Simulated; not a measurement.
Species: the caesium ion Cs54+. Configuration: 1s1. Calculated with a radial shooting solver on a logarithmic mesh with Libxc functionals: Dirac Kohn-Sham, PBE, spin-unpolarised, spherical densities, point nucleus.

Normalised radial functions P(r) = r R(r) (large component), r in bohr:

r           2s1/2
0.001773   0.5958
0.001936   0.6395
0.002131   0.6901
0.002346   0.7439
0.002582   0.8007
0.002842   0.8606
0.003129   0.9234
0.003417   0.9833
0.003761   1.0511
0.00414    1.1210
0.004557   1.1925
0.005016   1.2649
0.005477   1.3314
0.006029   1.4031
0.006637   1.4726
0.007306   1.5386
0.008042   1.5992
0.008781   1.6482
0.009666   1.6925
0.01064    1.7244
0.01171    1.7410
0.01289    1.7391
0.01408    1.7180
0.0155     1.6705
0.01706    1.5939
0.01878    1.4844
0.02067    1.3387
0.02275    1.1540
0.02484    0.9487
0.02735    0.6846
0.0301     0.3793
0.03314    0.0352
0.03648   -0.3429
0.03983   -0.7130
0.04384   -1.1332
0.04826   -1.5580
0.05312   -1.9723
0.05848   -2.3585
0.06386   -2.6722
0.07029   -2.9532
0.07737   -3.1540
0.08517   -3.2613
0.09375   -3.2667
0.1024    -3.1809
0.1127    -2.9937
0.124     -2.7222
0.1365    -2.3865
0.1503    -2.0124
0.1654    -1.6272
0.1807    -1.2871
0.1989    -0.9509
0.2189    -0.6662
0.241     -0.4404
0.2652    -0.2732
0.2896    -0.1660
0.3188    -0.0896
0.3509    -0.0445

2s1/2 (empty): eigenvalue -10611.7 eV, 1 radial node at r = 0.0334 bohr, <r> = 0.103 bohr, 90 % of the charge inside 0.159 bohr.

The run behind this took 0.02 s of wall time on one thread (processor not recorded).
